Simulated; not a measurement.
Mg4+, 8 electrons, occupied as 2s2 2p4 3s2 (not the ground configuration).

All-electron calculation, Dirac Kohn-Sham, Wu-Cohen GGA, spin-unpolarised, spherical densities, point nucleus; open shells are shared between the two j in proportion to 2j + 1. Program: a radial shooting solver on a logarithmic mesh with Libxc functionals.

Energy parts (hartree):
total: -87.05852
kinetic: 87.05607
electron-nucleus: -207.21116
Hartree: 41.10491
exchange-correlation: -8.00834

Orbitals (lengths in bohr, moments of r in powers of bohr; <r^-3> diverges for s and p1/2; r(90%) holds 90 % of the orbital's charge):
| orbital | occ. | eigenvalue (hartree) | r(90%) | <1/r> | <r^-3> |
|---|---|---|---|---|---|
| 2s1/2 | 2 | -7.89504 | 0.889 | 2.588 | - |
| 2p1/2 | 1.33333 | -7.07684 | 0.815 | 2.601 | - |
| 2p3/2 | 2.66667 | -7.05325 | 0.817 | 2.590 | 50.99 |
| 3s1/2 | 2 | -2.16887 | 2.39 | 0.8587 | - |
| 3p1/2 | 0 | -1.90170 | 2.46 | 0.8193 | - |
| 3p3/2 | 0 | -1.89839 | 2.47 | 0.8175 | 7.201 |
| 3d3/2 | 0 | -1.41037 | 2.65 | 0.7073 | 0.7512 |
| 3d5/2 | 0 | -1.40996 | 2.65 | 0.7069 | 0.7490 |

The highest occupied level is 3s1/2 at -59.018 eV. Summed over all electrons, <r^2> = 8.077 bohr^2, which gives a Langevin (diamagnetic) susceptibility term of -6.4 x 10^-6 cm^3/mol.

Time and hardware: the run behind this took 0.05 s of wall time on one thread (processor not recorded).
